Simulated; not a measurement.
Trend from Ac4+ to Lr4+: ionisation energy by Delta-SCF between NIST ground configurations, and size. Calculated with a radial shooting solver on a logarithmic mesh with Libxc functionals: Dirac Kohn-Sham, PBE, spin-unpolarised, spherical densities, finite nucleus; open shells fill j = l - 1/2 first; Fermi nuclear charge, rms radius of each element as measured or else 0.836 A^(1/3) + 0.57 fm.

Ac4+: configuration [Hg] 6p5; configuration of the ion [Hg] 6p4; IE (eV) 55.954; NIST (eV) 55; kind theory; -e(HOMO) (eV) 50.290 (6p3/2); outermost 6p3/2; <r> outermost (bohr) 1.93
Th4+: configuration [Rn]; configuration of the ion [Hg] 6p5; IE (eV) 58.605; NIST (eV) 58; kind theory; -e(HOMO) (eV) 52.766 (6p3/2); outermost 6p3/2; <r> outermost (bohr) 1.86
Pa4+: configuration [Rn] 5f1; configuration of the ion [Rn]; IE (eV) 45.629; NIST (eV) 44.3; kind theory; -e(HOMO) (eV) 38.167 (5f5/2); outermost 6p3/2; <r> outermost (bohr) 1.82
U4+: configuration [Rn] 5f2; configuration of the ion [Rn] 5f1; IE (eV) 47.601; NIST (eV) 46; kind theory; -e(HOMO) (eV) 39.970 (5f5/2); outermost 6p3/2; <r> outermost (bohr) 1.79
Np4+: configuration [Rn] 5f3; configuration of the ion [Rn] 5f2; IE (eV) 49.470; NIST (eV) 48; kind theory; -e(HOMO) (eV) 41.671 (5f5/2); outermost 6p3/2; <r> outermost (bohr) 1.75
Pu4+: configuration [Rn] 5f4; configuration of the ion [Rn] 5f3; IE (eV) 51.253; NIST (eV) 49; kind theory; -e(HOMO) (eV) 43.287 (5f5/2); outermost 6p3/2; <r> outermost (bohr) 1.72
Am4+: configuration [Rn] 5f5; configuration of the ion [Rn] 5f4; IE (eV) 52.960; NIST (eV) 50; kind theory; -e(HOMO) (eV) 44.829 (5f5/2); outermost 6p3/2; <r> outermost (bohr) 1.69
Cm4+: configuration [Rn] 5f6; configuration of the ion [Rn] 5f5; IE (eV) 54.598; NIST (eV) 51; kind theory; -e(HOMO) (eV) 46.305 (5f5/2); outermost 6p3/2; <r> outermost (bohr) 1.66
Bk4+: configuration [Rn] 5f7; configuration of the ion [Rn] 5f6; IE (eV) 54.501; NIST (eV) 56; kind theory; -e(HOMO) (eV) 46.161 (5f7/2); outermost 6p3/2; <r> outermost (bohr) 1.64
Cf4+: configuration [Rn] 5f8; configuration of the ion [Rn] 5f7; IE (eV) 55.975; NIST (eV) 52; kind theory; -e(HOMO) (eV) 47.480 (5f7/2); outermost 6p3/2; <r> outermost (bohr) 1.61
Es4+: configuration [Rn] 5f9; configuration of the ion [Rn] 5f8; IE (eV) 57.395; NIST (eV) 54; kind theory; -e(HOMO) (eV) 48.748 (5f7/2); outermost 6p3/2; <r> outermost (bohr) 1.59
Fm4+: configuration [Rn] 5f10; configuration of the ion [Rn] 5f9; IE (eV) 58.765; NIST (eV) 55; kind theory; -e(HOMO) (eV) 49.969 (5f7/2); outermost 6p3/2; <r> outermost (bohr) 1.57
Md4+: configuration [Rn] 5f11; configuration of the ion [Rn] 5f10; IE (eV) 60.089; NIST (eV) 54; kind theory; -e(HOMO) (eV) 51.146 (5f7/2); outermost 6p3/2; <r> outermost (bohr) 1.55
No4+: configuration [Rn] 5f12; configuration of the ion [Rn] 5f11; IE (eV) 61.368; NIST (eV) 60; kind theory; -e(HOMO) (eV) 52.281 (5f7/2); outermost 6p3/2; <r> outermost (bohr) 1.53
Lr4+: configuration [Rn] 5f13; configuration of the ion [Rn] 5f12; IE (eV) 62.606; NIST (eV) 56; kind theory; -e(HOMO) (eV) 53.376 (5f7/2); outermost 6p3/2; <r> outermost (bohr) 1.51

Reference values: NIST Atomic Spectra Database (exp. = measured, semi-emp. = semi-empirical, theory = theoretical value adopted there). Spin polarisation and multiplet splitting are left out, so open shells lie too high by an amount that depends on their filling.

Beside tabulated values, note that spin-unpolarised runs miss the spin-polarisation part of the exchange energy of open shells.

Run times: 30 timed runs behind this took 0.19 to 0.23 s of wall time each (median 0.22 s), on one thread (processor not recorded).
